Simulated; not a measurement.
The numbers below are computed, except where a source is named.
Valence configurations of Th3+ (all share [Rn]). Code: a radial shooting solver on a logarithmic mesh with Libxc functionals. Model: Dirac Kohn-Sham, PBEsol, spin-unpolarised, spherical densities, finite nucleus; open shells fill j = l - 1/2 first; Fermi nuclear charge, rms radius 5.7848 fm. Energies are relative to 5f1; eigenvalues in eV.

valence      E (eV)  e(5f5/2)  e(6d3/2)  e(7p1/2)  e(7s1/2)
5f1           0.000   -22.864         -         -         -
7s1           3.598         -         -         -   -22.723
6d1           1.919         -   -23.202         -         -
7p1           8.127         -         -   -18.669         -
5f0.5 7s0.5   1.413   -25.321         -         -   -21.742

NIST lists [Rn] 5f1 as the ground configuration; this level of theory agrees among the configurations tried. The energies are those of spherical spin-averaged densities, not of single terms.

Timing: 5 timed runs behind this took 0.23 to 0.26 s of wall time each (median 0.25 s), on one thread (processor not recorded).
